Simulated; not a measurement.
Results of a calculation; reference values are marked as such.
Ionisation ladder of astatine, from At LVII to At LIX. Each ion is in the ground configuration listed by NIST, and IE = E(next ion) - E(this ion). Level of theory: Dirac Kohn-Sham, LDA (Slater exchange, Perdew-Wang correlation), spin-unpolarised, spherical densities, finite nucleus; open shells are shared between the two j in proportion to 2j + 1; Fermi nuclear charge, rms radius 5.5391 fm (a radial shooting solver on a logarithmic mesh with Libxc functionals).

species,configuration,E (hartree),"IE, Delta-SCF (eV)",-e(HOMO) (eV),HOMO,"IE, NIST (eV)",kind,error (eV)
At LVII,[Ar] 3d10 4s1,-20373.9848,3661.4,3627.2,4s1/2,3649,semi-emp.,+12.4
At LVIII,[Ar] 3d10,-20239.4310,6031.0,5900.2,3d5/2,5976,theory,+55.0
At LIX,[Ar] 3d9,-20017.7960,6187.2,6054.8,3d5/2,6122,theory,+65.2

Reference values: NIST Atomic Spectra Database (exp. = measured, semi-emp. = semi-empirical, theory = theoretical value adopted there). The ionisation energy per charge of the ion left behind rises most, in proportion, at At LVIII ([Ar] 3d10), from 64.235 to 103.98 eV. Spin polarisation and multiplet splitting are left out, so open shells lie too high by an amount that depends on their filling. Sharing an open shell by 2j + 1 raises it above the true ground level by a part of the spin-orbit splitting, which enters the differences from NIST.

Beside tabulated values, note that spin-unpolarised runs miss the spin-polarisation part of the exchange energy of open shells.

Run times: 4 timed runs behind this took 0.06 to 2.7 s of wall time each, on one thread (processor not recorded).
